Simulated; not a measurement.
The gradient vanishes at this geometry of [YF2]+ (point group C2v).

```xyz
3

Y      0.0000     0.0000    -0.7374
F      1.5677     0.0000     0.3688
F     -1.5677     0.0000     0.3688
```
Charge +1, spin multiplicity 1.

### Question
Is this stationary point a minimum or a saddle point for PBE/def2-TZVP with def2 ECPs, restricted? Give the evidence from the Hessian.

### Answer
Minimum. Vibrational wavenumbers (cm⁻¹): 151, 662, 672.
